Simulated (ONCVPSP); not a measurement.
**What one change does to a pseudopotential (neptunium (Np), ONCV)**

ONCVPSP 4.0.1 input, shortened (lines: element, Z, core and valence counts, functional; n l f; lmax; l rc ep ncon nbas qcut; lloc lpopt rc5 dvloc0; l nproj debl; icmod fcfact rcfact), PBEsol, fully relativistic:

```
  Np 93.00   13    5  -116133      upf
    1    0    2.00
    2    0    2.00
    2    1    6.00
    3    0    2.00
    3    1    6.00
    3    2   10.00
    4    0    2.00
    4    1    6.00
    4    2   10.00
    4    3   14.00
    5    0    2.00
    5    1    6.00
    5    2   10.00
    5    3    4.00
    6    0    2.00
    6    1    6.00
    6    2    1.00
    7    0    2.00
    3
    0    2.10    0.00    4    8    6.00
    1    2.45    0.00    3    6    6.70
    2    2.85    0.00    4    8    3.50
    3    1.80    0.00    4    9    8.00
    4    5    1.30    3.00
    0    2    3.10
    1    1    1.30
    2    2    0.70
    3    1    3.10
    0    0.00    0.00
```

Open shells are filled in proportion to 2j + 1.

All-electron outer shells of the reference configuration (PBEsol, scalar-relativistic, ld1.x):

```csv
shell,level (eV),outermost node (bohr),outermost maximum (bohr)
5d,-104.61,0.42,0.78
6s,-50.01,0.76,1.32
6p,-24.01,0.87,1.58
7s,-4.34,1.71,3.42
5f,-4.29,0.43,1.02
6d,-2.29,1.05,2.35
```

Change: s: rc 3.04.

Cutoffs: the cutoffs (Ha) at which the residual kinetic energy of the hardest occupied pseudo-wave falls to 1 and 0.1 mHa per electron; they do not see the model core or the augmentation charge, which bear on the density cutoff. Errors are all-electron minus pseudo energies relative to the spin-unpolarised reference configuration.

Question: How do hardness, ghosts and transferability respond?

Answer: The potential gets neither clearly harder nor softer (30 Ha and 58 Ha → 30 Ha and 58 Ha); both files keep a bound ghost (p, s); of the 3 tests that both files solve, the error grows in 2 and shrinks in 0 by more than 15 % and 0.3 meV (median size 0.6 → 2.0 meV).

```csv
quantity,base,changed
"cutoff, loose",30 Ha,30 Ha
"cutoff, tight",58 Ha,58 Ha
loose cutoff by channel,"s 13 Ha, p 12 Ha, d 5.0 Ha, f 30 Ha","s 8.7 Ha, p 12 Ha, d 5.0 Ha, f 30 Ha"
bound ghosts,"s, p3/2","s, p3/2"
GHOST(+) flags under 300 eV,d5/2 at 94.6 eV,d5/2 at 94.6 eV
tests with a reliable result,3 of 4,3 of 4
"error for 5f4 6s2 6p6 6d1 7s1, meV [ΔE 6.87 eV]",-0.1,-0.4
"error for 5f4 6s2 6p6 6d1 7s0, meV [ΔE 19.11 eV]",-0.6,-2.0
"error for 5f3 6s2 6p6 6d2 7s1, meV [ΔE 10.36 eV]",+186,+170
p3/2: phases at 2.49 bohr within 0.05 rad from the reference energy up to (Ha; the scan ends near 5),-0.5,-0.5
p1/2: phases at 2.49 bohr within 0.05 rad from the reference energy up to (Ha; the scan ends near 5),-0.3,-0.3
d5/2: phases at 2.89 bohr within 0.05 rad from the reference energy up to (Ha; the scan ends near 5),1.7,1.7
d3/2: phases at 2.89 bohr within 0.05 rad from the reference energy up to (Ha; the scan ends near 5),3.5,3.5
f7/2: phases at 1.83 bohr within 0.05 rad from the reference energy up to (Ha; the scan ends near 5),1.5,1.5
f5/2: phases at 1.83 bohr within 0.05 rad from the reference energy up to (Ha; the scan ends near 5),1.4,1.4
```

 A true bound ghost makes a file unfit for plane-wave use even where its test errors are small: the radial tests pick states by their node count and pass the ghost by.

The phases are scanned on a grid, which can step over a narrow ghost, so a range of agreement may be shorter than given.

Time and hardware: of two timed runs behind this, the shorter took 8.5 s of wall time and the longer 9.9 s, on one thread (processor not recorded).
